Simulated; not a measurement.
Reactions of C2H6OSi (`C=C[SiH2]O`).

Isolated molecules relaxed with PBE0-D4/def2-TZVP; ΔE leaves out vibrations. CBS: MP2 limit from def2 TZ/QZ plus the TZ coupled-cluster correction, frozen cores. This one scheme is used for every species. For Br, Mg outer-core shells are correlated without core-valence functions, which leaves a few kJ/mol of doubt a bond. Scalar relativity is left out up to krypton. One conformer a species, not always the lowest.

```csv
reaction,HF/CBS(def2) (kJ/mol),MP2/CBS(def2) (kJ/mol)
`C=C[SiH2]O` + H₂S → `C=C[SiH2]S` + H₂O,46,22
`C=C[SiH2]O` + `[CH3][Mg][Br]` → `C=C[SiH2]Br` + `[CH3][Mg][OH]`,111,76
`C=C[SiH2]O` + `F[SiH](F)S[SiH3]` → `C=C[SiH2]S[SiH](F)F` + `O[SiH3]`,1,-6
`C=C[SiH2]O` + `F[SiH2][SiH3]` → `C=C[SiH2][SiH2]F` + `O[SiH3]`,8,5
```

Give the CCSD(T)/CBS values in the same order. (Best estimate.)

The calculation gave: 26, 82, -4, 7 kJ/mol.

Largest T1 diagnostic: 0.012, for `F[SiH2][SiH3]`.

Wall times of runs on species here: PBE0-D4/def2-TZVP vibrational analysis (10 runs), 0.8 s to 4 min each. They ran on 2 to 4 threads of various Arm Neoverse and Intel Xeon processors (where recorded). Some shared hosts; development build.
